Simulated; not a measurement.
Two members of one family (Series W(S)X4), computed with an electronic-structure code in the gas phase; def2 core potentials for W, no spin–orbit coupling. The two geometries come from different levels. A dash marks a value that wasn't run or was left out as unsound. The structures are stationary points that may keep the symmetry of their start. Remarks come from the PBE and PBE0 runs and from stability tests at other levels; not every state was tested. HOMO above LUMO (over both spins in singlets and doublets, within one spin in higher multiplets; at PBE or PBE0), or a gap under 0.15 eV within one spin, warns that the state may not be the lowest or that an electron is smeared out.

First: WSF4 (singlet, charge 0, r2SCAN-D4/def2-SVP geometry).

```xyz
6

W    -0.003   -0.022    0.005
S     0.228    2.026   -0.442
F    -1.627   -0.513   -0.757
F    -0.900   -0.073    1.634
F     1.514   -0.489    0.975
F     0.788   -0.928   -1.415
```

| level | HOMO (eV) | LUMO (eV) | gap (eV) | vertical IE (eV) | vertical triplet (eV) |
| --- | --- | --- | --- | --- | --- |
| PBE-D4/def2-SVP | -8.10 | -4.61 | 3.49 | – | – |
| PBE-D4/def2-TZVP | -8.12 | -4.60 | 3.52 | 11.32 | 3.74 |
| r2SCAN-D4/def2-TZVP | -8.49 | -4.61 | 3.88 | – | 3.61 |
| PBE0-D4/def2-SVP | -9.55 | -4.00 | 5.55 | – | – |
| PBE0-D4/def2-TZVP | -9.49 | -3.87 | 5.62 | 11.62 | 3.41 |

Metal–donor distances: 1 × S 2.11 Å, 4 × F 1.86 Å. Remarks: gap within one spin near zero at PBE or PBE0 (triplet).

Second: WSMe4 (singlet, charge 0, PBE0-D4/def2-SVP geometry).

```tsv
atom	x (Å)	y (Å)	z (Å)
W1	0.159	-0.326	-0.566
S2	0.668	-1.358	-2.360
C3	0.263	-1.609	1.142
H4	-0.421	-2.463	1.007
H5	-0.010	-1.076	2.068
H6	1.282	-2.012	1.248
C7	-1.937	-0.435	-0.154
H8	-2.198	0.108	0.769
H9	-2.245	-1.488	-0.051
H10	-2.503	-0.003	-0.996
C11	-0.320	1.726	-0.940
H12	-1.173	1.790	-1.635
H13	0.538	2.227	-1.418
H14	-0.574	2.259	-0.010
C15	1.880	0.551	0.357
H16	2.354	1.264	-0.336
H17	2.619	-0.233	0.587
H18	1.615	1.079	1.288
```

Q: What does the change do? Estimate second minus first.

A: 
```
              level  Δ HOMO (eV)  Δ LUMO (eV)  Δ gap (eV)  Δ vertical IE (eV)  Δ vertical triplet (eV)
    PBE-D4/def2-SVP         2.10         0.45       -1.65                   –                        –
   PBE-D4/def2-TZVP         2.01         0.42       -1.58               -2.72                    -1.79
r2SCAN-D4/def2-TZVP         2.13         0.63       -1.49                   –                    -1.59
   PBE0-D4/def2-SVP         2.37         0.78       -1.58                   –                        –
  PBE0-D4/def2-TZVP         2.23         0.71       -1.53               -2.71                    -1.29
```

Metal–donor distances: 1 × S 2.13 Å, 4 × C 2.14 Å. Remarks: gap within one spin near zero at PBE or PBE0 (+1 doublet), gap within one spin near zero at PBE or PBE0 (triplet).

Wall-clock times: PBE-D4/def2-SVP single point (2 runs, 6 to 18 atoms), 0.8 to 1.6 s each; PBE0-D4/def2-SVP single point (2 runs, 6 to 18 atoms), 1.1 to 2.1 s each; r2SCAN-D4/def2-SVP relaxation (6 atoms), 5.5 s; PBE-D4/def2-TZVP single point (6 runs, 6 to 18 atoms), 1.4 to 9 s each; r2SCAN-D4/def2-TZVP single point (4 runs, 6 to 18 atoms), 3.2 to 30 s each; PBE0-D4/def2-TZVP single point (6 runs, 6 to 18 atoms), 3 to 24 s each; PBE0-D4/def2-SVP relaxation (18 atoms), 19 s. They ran on 4 threads of Arm Neoverse V2 or Intel Xeon Platinum 8581C. Launch command: `dft run in.yaml --threads 4 --pin off --events-out ev --progress --plain --max-ram 4787MiB`. Each time covers all that its run computed. The hosts were shared with other jobs. The program was a development build.
